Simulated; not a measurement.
The numbers below are computed, except where a source is named.
Q: Species: Md+. Configuration: [Rn] 5f12 7s2 (not the ground configuration). Code: a radial shooting solver on a logarithmic mesh with Libxc functionals. Model: Dirac Kohn-Sham, PBEsol, spin-unpolarised, spherical densities, finite nucleus; open shells fill j = l - 1/2 first; Fermi nuclear charge, rms radius 5.89 fm (estimated from 0.836 A^(1/3) + 0.57 fm).

Spin-orbit splittings of the eigenvalues, e(l+1/2) - e(l-1/2), with zeta = 2 splitting/(2l+1) and mean radii in bohr:

shell  occ.  splitting (eV)  zeta (eV)  <r> j=l-1/2  <r> j=l+1/2
2p        6               ?          ?      0.03878      0.05031
3p        6            1452      968.2       0.1188       0.1395
3d       10           276.9      110.8       0.1196       0.1255
4p        6           396.1      264.1       0.2713       0.3104
4d       10           69.93      27.97       0.3038       0.3149
4f       14           19.54      5.584       0.2971       0.3024
5p        6           103.8      69.18       0.5722       0.6542
5d       10           15.32      6.128       0.7130       0.7408
5f       12           2.253     0.6438        1.029        1.064
6p        6           16.42      10.95        1.352        1.624

Estimate the 2p splitting.

A: 6155 eV (zeta = 4103 eV).

Run time: the calculation behind this took 0.3 s on one thread of Intel Xeon Platinum 8259CL. The host was shared with other jobs.
